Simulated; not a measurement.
`[CH3][GeH]([Cl])[Cl]` + `C=C(F)[SiH3]` → `C/C=C(\F)[SiH3]` + `[Cl][GeH2][Cl]`  (formal exchange of groups at a C–Ge bond)

Computed with an electronic-structure code on PBE0-D4/def2-TZVP structures; ΔE is electronic, products minus reactants. CCSD(T)/CBS adds triple-zeta CCSD(T) − MP2 to the extrapolated MP2 energy (def2 sets, frozen cores). DFT in def2-TZVPP. B3LYP here is the variant with VWN-RPA as its local correlation; programs differ in this. For Ge outer-core shells are correlated without core-valence functions, which leaves a few kJ/mol of doubt a bond. Scalar relativity is left out up to krypton.

`[CH3][GeH]([Cl])[Cl]`:

Cartesian coordinates in Å:
```
C 0.058 0.622 -0.898
Ge 0.059 -0.587 0.607
Cl -1.964 -1.176 1.025
Cl 0.793 0.459 2.335
H 1.076 0.955 -1.101
H -0.342 0.113 -1.776
H -0.566 1.483 -0.663
H 0.886 -1.869 0.470
```

`C=C(F)[SiH3]`:

Z-matrix (Å, degrees):
```
Si
C 1 1.877
H 1 1.485 2 109.8
H 1 1.485 2 109.8 3 119.7
H 1 1.483 2 107.6 3 -120.1
F 2 1.354 1 114.2 3 -59.8
C 2 1.323 1 126.7 3 120.2
H 7 1.084 2 121.6 1 180.0
H 7 1.082 2 119.7 1 -0.0
```

`C/C=C(\F)[SiH3]`:

```xyz
12

C    -0.527   -1.074    1.728
C     0.143   -0.584    0.493
C    -0.242    0.452   -0.244
F    -1.345    1.156    0.126
Si    0.588    1.078   -1.797
H    -1.407   -0.478    1.970
H     0.160   -1.041    2.579
H    -0.835   -2.117    1.611
H     1.029   -1.108    0.151
H     1.763    0.209   -2.058
H    -0.354    1.021   -2.944
H     1.025    2.486   -1.616
```

`[Cl][GeH2][Cl]`:

```xyz
5

Cl   -0.491   -0.739   -1.838
Ge   -0.083   -0.052    0.147
Cl    1.507    1.376    0.047
H    -1.331    0.659    0.670
H     0.398   -1.244    0.974
```

```csv
level,ΔE (kcal/mol),difference from CCSD(T)/CBS
PBE-D4,7.5,-1.5
revPBE-D4,7.4,-1.6
BLYP-D4,8.0,-1.0
r2SCAN-D4,8.1,-0.9
PBE0-D4,7.5,-1.5
B3LYP-D4,8.0,-1.0
r2SCAN0-D4,8.0,-1.0
r2SCANh,8.0,-1.0
LC-ωPBE,7.5,-1.5
MP2/def2-QZVPP,9.5,0.5
CCSD(T)/CBS,9.0,0
```

Largest T1 diagnostic among the species: 0.013.

Leaving LDA and LC-ωPBE aside and taking each functional with its dispersion term where it has one, the values, not all of them listed here, spread over 1.5 kcal/mol, from B97M-V to ωB97M-V. LDA lies −1.4 kcal/mol from PBE without D4. At CCSD(T), def2-SVP lies −4.2 kcal/mol from the extrapolated value and def2-TZVPP −0.1 kcal/mol. In def2-TZVPP, CCSD(T) changes the Hartree–Fock value by +1.5 kcal/mol (the triples alone add +0.1 kcal/mol) and MP2 changes it by +2.2 kcal/mol.

CCSD(T)/CBS has its own doubt, a few kJ/mol and more with outer-core shells, so smaller differences from it don't rank the levels.

Wall times of runs on species here (5 to 12 atoms): revPBE-D4/def2-TZVPP single point (4 runs), 0.65 to 2.1 s each; PBE-D4/def2-TZVPP single point (4 runs), 0.8 to 2.6 s each; B3LYP-D4/def2-TZVPP single point (4 runs), 1.6 to 6.5 s each; r2SCAN-D4/def2-TZVPP single point (4 runs), 1.4 to 5 s each; MP2/def2-QZVPP single point (4 runs), 6.5 to 58 s each; PBE0-D4/def2-TZVP vibrational analysis (4 runs), 29 s to 2.8 min each. They ran on 2 to 4 threads of various AMD EPYC and Arm Neoverse processors (where recorded). Some hosts were shared, and the program was a development build.
